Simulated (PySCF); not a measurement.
C9H5FN2OS, SMILES O=Cc1ccc(-c2ncc(F)cn2)s1. Atoms are numbered in the order given.

```xyz
19

O     -1.3559     4.5982     0.0000
C     -0.1894     4.2705     0.0000
C      0.2926     2.8904     0.0000
C      1.6114     2.4609     0.0000
C      1.7241     1.0526     0.0000
C      0.4870     0.4272     0.0000
C      0.2238    -1.0119     0.0000
N      1.2841    -1.8366     0.0000
C      1.0443    -3.1430     0.0000
C     -0.2624    -3.6320     0.0000
F     -0.5030    -4.9421     0.0000
C     -1.3081    -2.7095     0.0000
N     -1.0606    -1.4044     0.0000
S     -0.8264     1.5601     0.0000
H      0.6344     5.0305     0.0000
H      2.4578     3.1501     0.0000
H      2.6558     0.4883     0.0000
H      1.8947    -3.8342     0.0000
H     -2.3503    -3.0480     0.0000
```

The structure is a stationary point at B3LYP-D3(BJ)/def2-SVP. Other conformers were not sampled.

Method: PBE/def2-SVP in PySCF.

Atomic charges (e):

```tsv
atom	Löwdin	IAO	Mulliken	meta-Löwdin
O1	-0.12	-0.36	-0.17	-0.36
C2	…	0.21	0.15	0.22
C3	…	-0.19	-0.15	-0.14
C4	-0.03	-0.15	0.04	-0.11
C5	-0.04	-0.16	0.02	-0.12
C6	-0.18	-0.14	-0.07	-0.10
C7	…	0.21	-0.05	0.19
N8	…	-0.26	-0.06	-0.24
C9	…	-0.03	0.03	0.00
C10	…	0.23	0.17	0.23
F11	-0.02	-0.22	-0.14	-0.21
C12	…	-0.03	0.03	0.00
N13	…	-0.27	-0.07	-0.24
S14	…	0.40	0.22	0.31
H15	0.00	0.09	-0.02	0.06
H16	0.04	0.16	0.00	0.12
H17	…	0.17	0.01	0.13
H18	0.04	0.16	0.03	0.12
H19	0.04	0.16	0.03	0.13
```

Q: Some entries are withheld; supply them. (The exact figures need the calculation; the answer reports its results.)

A: 
- C2, Löwdin: 0.06
- C3, Löwdin: -0.23
- C7, Löwdin: -0.01
- N8, Löwdin: -0.06
- C9, Löwdin: 0.01
- C10, Löwdin: 0.02
- C12, Löwdin: 0.01
- N13, Löwdin: -0.07
- S14, Löwdin: 0.51
- H17, Löwdin: 0.04

Q: Give the Mayer and Wiberg (Löwdin basis) orders of the bonds. (Estimate from the structure and the level; the computed values follow.)

A: 
```
bond     Mayer  Wiberg
-------  -----  ------
O1–C2     2.13    2.26
C2–C3     1.03    1.19
C3–C4     1.41    1.49
C4–C5     1.28    1.39
C5–C6     1.47    1.49
C6–C7     1.04    1.14
C7–N8     1.55    1.52
N8–C9     1.53    1.63
C9–C10    1.31    1.40
C10–F11   1.12    1.31
C10–C12   1.31    1.41
C7–N13    1.56    1.53
C12–N13   1.53    1.62
C3–S14    1.11    1.28
C6–S14    1.17    1.30
C2–H15    0.93    0.91
C4–H16    0.98    0.93
C5–H17    0.99    0.93
C9–H18    0.96    0.93
C12–H19   0.96    0.93
```
